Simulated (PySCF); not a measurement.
Mayer bond orders and bond lengths

Compound: Fe(CO)5, C5FeO5 (singlet state).
Structure used (PBE0-D3(BJ)/def2-SVP), in Å, numbered top down from 1:
```xyz
11
C5FeO5 angstrom
Fe    -0.0036   -0.0006   -0.0002
C     -0.0021   -0.0125    1.7972
O     -0.0009   -0.0198    2.9365
C     -0.0083    0.0100   -1.7977
O     -0.0106    0.0162   -2.9370
C      1.7839    0.0163   -0.0036
O      2.9269    0.0273   -0.0056
C     -0.9018    1.5466    0.0132
O     -1.4715    2.5375    0.0223
C     -0.8784   -1.5610   -0.0096
O     -1.4337   -2.5601   -0.0155
```

Bond orders from the PBE0/pcSseg-1 (pcSseg-2 on Fe) density (PySCF). Geometry: PBE0-D3(BJ)/def2-SVP; no solvent, vibrations or thermal averaging.

Task: Give the Mayer order of every bond, beside its length.

Result: 
```
   bond  length (Å)  Mayer order
 Fe1–C2       1.797        1.083
 Fe1–C4       1.798        1.083
 Fe1–C6       1.788        1.263
 Fe1–C8       1.789        1.263
Fe1–C10       1.789        1.264
  C2–O3       1.139        2.295
  C4–O5       1.139        2.295
  C6–O7       1.143        2.299
  C8–O9       1.143        2.299
C10–O11       1.143        2.299
```

Bonds between the same two heavy elements. C–Fe: lowest Fe1–C2 and Fe1–C4 (1.083, 1.797 Å), highest Fe1–C10, Fe1–C6 and Fe1–C8 (1.264, 1.789 Å). C–O: all 5 within 0.02 of one another (2.295 to 2.299). Bonds named together lie within 0.004.

Task: Sum the orders of all bonds at each heavy atom with more than one neighbour.

Result: Fe1 5.956, C2 3.378, C4 3.378, C6 3.562, C8 3.562, C10 3.563. Orders between atoms that aren't bonded are not in these sums.

The Mayer order sums products of elements of PS (density times overlap matrix) between the two atoms' basis functions, so it depends on the basis set.

The run behind these numbers computed NMR shieldings as well. Rough CPU time on one thread of a shared machine: about 60 s.
The closed-shell solution of the metal species wasn't tested for stability.

Time and hardware: the PySCF run behind this (11 atoms in its input) took 62 s of wall time on one thread (processor not recorded).
